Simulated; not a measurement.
A set of 12 reactions (ligand exchange), with CCSD(T)/CBS values in kJ/mol:

```csv
reaction,ΔE
`[GaH2][SiH]1OCS1` + H₂Se → `[GaH2][SeH]` + `C1O[SiH2]S1`,-109.4
`NC[SiH2][SiH3]` + `O[SiH]` → `[SiH]O[SiH3]` + `NC[SiH3]`,-92.5
`O[SiH2][InH][F]` + `CC(C)N` → `CC(C)[NH][InH][F]` + `O[SiH3]`,10.9
`[NH2][InH][SnH2][OH]` + CH₃OH → `C[O][InH][NH2]` + `[OH][SnH3]`,51.3
`CC([SiH3])Br` + H₂Te → `[SiH3][TeH]` + `CCBr`,-68.5
`O=[CH][InH][SiH2]O` + `C=C[SiH](O)O` → `C=C[SiH](O)O[SiH2]O` + `O=[CH][InH2]`,-95.5
`Cl[C]1([GeH3])CO1` + `N[SiH](O)O` → `O[SiH](O)[NH][GeH3]` + `ClC1CO1`,-25.4
`FC[SiH2][InH2]` + `C=N` → `C=N[SiH2]CF` + `[InH3]`,2.4
`[NH2][GaH][NH][SnH3]` + `O[SiH2]O` → `[NH2][GaH][O][SiH2]O` + `[NH2][SnH3]`,-24.7
`C=C/C=[N]\[InH2]` + `[NH2][GaH][OH]` → `[OH][GaH][NH][InH2]` + `C=CC=N`,-17.7
`O[SiH](O)[SiH2]F` + `B[SiH2]N` → `B[SiH2]N[SiH2]F` + `O[SiH2]O`,-99.3
`B/C=C/CCl` + `[CH3][Al]([CH3])[NH2]` → `B[NH][Al]([CH3])[CH3]` + `C=CCCl`,-105.1
```

Program: an electronic-structure code. Geometries: PBE0-D4/def2-TZVP. ΔE: electronic, gas phase. CCSD(T)/CBS is the MP2 limit (def2-TZVPP, def2-QZVPP) plus CCSD(T) − MP2 in def2-TZVPP, frozen cores. This one scheme is used for every species. Double bonds are as drawn, so ΔE can hold a change between cis and trans. DFT in def2-TZVPP. B3LYP here is the variant with VWN-RPA as its local correlation; programs differ in this. Elements past krypton have def2 core potentials. For Br, Ga, Ge, In, Se, Sn, Te outer-core shells are correlated without core-valence functions, which leaves a few kJ/mol of doubt a bond. Scalar relativity is left out up to krypton. One conformer a species, not always the lowest.

(1) Give the mean, mean absolute and largest difference (level minus CCSD(T)/CBS, kJ/mol) for: PBE-D4, r2SCAN-D4, B3LYP-D4, ωB97X-V, r2SCAN, PBE0, B3LYP, MP2/def2-TZVPP, CCSD/def2-TZVPP, HF/def2-QZVPP, SCS-MP2/def2-QZVPP, HF/CBS(def2), MP2/CBS(def2), CCSD/CBS(def2). (Best estimate.)

The largest T1 diagnostic in the set is 0.017, for `O=[CH][InH2]` (customary mark 0.02).

CCSD(T)/CBS is a level of theory with its own doubt, and the functionals carry their triple-zeta basis error, so these figures describe this set and don't rank the functionals.

## Answers

(1) Computed: 
| level | mean | mean absolute | largest |
| --- | --- | --- | --- |
| PBE-D4 | 10.0 | 11.5 | 26.1 |
| r2SCAN-D4 | 1.5 | 5.2 | 17.3 |
| B3LYP-D4 | 1.0 | 5.7 | 14.4 |
| ωB97X-V | -1.0 | 4.4 | -9.0 |
| r2SCAN | 1.6 | 5.1 | 18.3 |
| PBE0 | 6.3 | 8.9 | 24.7 |
| B3LYP | 1.5 | 6.6 | 18.7 |
| MP2/def2-TZVPP | -4.2 | 4.3 | -11.3 |
| CCSD/def2-TZVPP | -2.8 | 3.7 | -7.7 |
| HF/def2-QZVPP | -12.1 | 14.7 | -33.9 |
| SCS-MP2/def2-QZVPP | -5.2 | 5.3 | -13.2 |
| HF/CBS(def2) | -12.2 | 14.8 | -34.3 |
| MP2/CBS(def2) | -2.3 | 4.0 | -9.2 |
| CCSD/CBS(def2) | -0.9 | 1.9 | -4.3 |

Wall-clock times of runs on species here (3 to 15 atoms): PBE-D4/def2-TZVPP single point (47 runs), 0.3 to 5.5 s each on 2 to 4 threads, plus one NVIDIA H100 GPU for 3 of the runs; r2SCAN-D4/def2-TZVPP single point (47 runs), 0.6 to 7.5 s each on 2 to 4 threads, plus one NVIDIA H100 GPU for 3 of the runs; CCSD(T)/def2-QZVPP single point (8 runs), 3 s to 1.9 min each on 2 to 4 threads, plus one NVIDIA H100 GPU for one of the runs; PBE0-D4/def2-TZVP vibrational analysis (42 runs), 1.5 s to 3.4 min each on 2 to 4 threads. They ran on various AMD EPYC, Arm Neoverse and Intel Xeon processors (where recorded). Some hosts and some GPUs were shared with other jobs. The program was a development build.
